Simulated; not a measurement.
Cu(NCMe)(SH) (C₂H₄CuNS). Charge 0, multiplicity 3. Geometry PBE-D4/def2-SVP, that of the neutral singlet; atoms count from 1.

```xyz
9

Cu   -0.981    1.458   -1.256
N    -0.074    0.299   -0.177
C     0.512   -0.442    0.519
C     1.241   -1.352    1.382
H     2.105   -0.831    1.842
H     1.621   -2.218    0.803
H     0.585   -1.729    2.193
S    -2.008    2.855   -2.513
H    -3.002    1.960   -2.793
```

At PBE0-D4/def2-TZVP a singlet of charge 0 lies 4.17 eV below the triplet at the same geometry.

(1) Estimate the Mulliken populations from the PBE0/def2-TZVP orbitals of the program.

(2) Where does the spin sit?

(3) And the Mayer bond orders between heavy atoms (over 0.3)?

Answers

(1) 
```
atom  charge (e)  spin (α − β)  d electrons
 Cu1        0.12          0.54         9.53
  N2       -0.13          0.27            –
  C3       -0.12          0.60            –
  C4       -0.28         -0.07            –
  H5        0.15          0.00            –
  H6        0.12          0.07            –
  H7        0.13          0.07            –
  S8       -0.19          0.52            –
  H9        0.19         -0.01            –
```
Mulliken values depend strongly on the basis.

(2) Summed by element: Cu 0.54, N 0.27, C 0.54, H 0.13, S 0.52, of 2 unpaired in all. Largest on single atoms: C3 0.60, Cu1 0.54, S8 0.52.

(3) Cu1–N2 1.13 (1.82 Å); Cu1–S8 1.25 (2.14 Å); N2–C3 2.09 (1.17 Å); C3–C4 1.11 (1.45 Å).
